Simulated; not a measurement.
Ligand exchange through a proton shuttle

Start structure (SiH4Cl3OF, closed shell), relaxed at PBE0-D4/def2-TZVP:

```xyz
10
angstrom
Si -0.3014 -1.5579 0.0607
H 0.9004 -1.1891 0.8056
Cl -0.0013 -1.7433 -1.9353
Cl -0.9809 -3.3474 0.7559
Cl -1.8256 -0.2105 0.4031
H 1.0077 1.7368 -0.1031
O 1.2208 0.9441 -0.6094
H -0.8734 1.6886 1.0072
F -0.3745 2.4643 1.1454
H 1.2282 1.2144 -1.5300
```

The step: SiHCl₃ ([Cl][SiH]([Cl])[Cl]) + H₂O + HF → SiHCl₃O ([OH][Si]([Cl])([Cl])[Cl]) + HF + H₂; bonds formed: Si1–O7, H2–H8, H6–F9; bonds broken: Si1–H2, H6–O7, H8–F9. Basis: def2-TZVPP and def2-QZVPP; cores frozen in the correlated methods. Extrapolation: Hartree–Fock as exp(−7.88 √X), correlation as X^−2.97. Energies below are by CCSD(T) at an estimated basis limit (MP2 extrapolated from triple and quadruple zeta, plus CCSD(T) − MP2 in triple zeta).

**Question.** What are the electronic barrier and the energy of the step, from the start structure to the end structure? (To be estimated.)

**Answer.** The calculation gives: Barrier 1.285 eV; step energy -0.785 eV (downhill); reverse barrier, their difference, 2.070 eV. Barrier and step energy count from the start structure, the reverse barrier from the end structure.

The saddle point: One imaginary mode of 1144i cm⁻¹.
| pair | start (Å) | saddle (Å) | end (Å) |
| --- | --- | --- | --- |
| Si1–O7 | 3.00 | 1.75 | 1.64 |
| H2–H8 | 3.39 | 0.99 | 0.75 |
| H6–F9 | 2.00 | 1.21 | 0.93 |
| Si1–H2 | 1.46 | 1.67 | 3.81 |
| H6–O7 | 0.96 | 1.13 | 1.75 |
| H8–F9 | 0.93 | 1.16 | 2.64 |

Zero-point energy (harmonic, PBE0-D4): ZPE is 1.355 eV at the start and 1.290 eV at the saddle, so the barrier goes from 1.285 to 1.220 eV.

No T1 diagnostic of these runs exceeds 0.011.

Labels in which every atom is bracketed show which atoms are joined, not bond orders.

For scale, one of the runs: CCSD(T)/def2-TZVPP, 286 basis functions, launched by `dft run in.yaml --threads 8 --pin off --events-out ev --progress --plain --max-ram 19148MiB`. Time: 4.3 min of wall clock on 8 CPU threads of an Arm Neoverse V1; the host was shared. Peak host memory: 8.3 GiB.
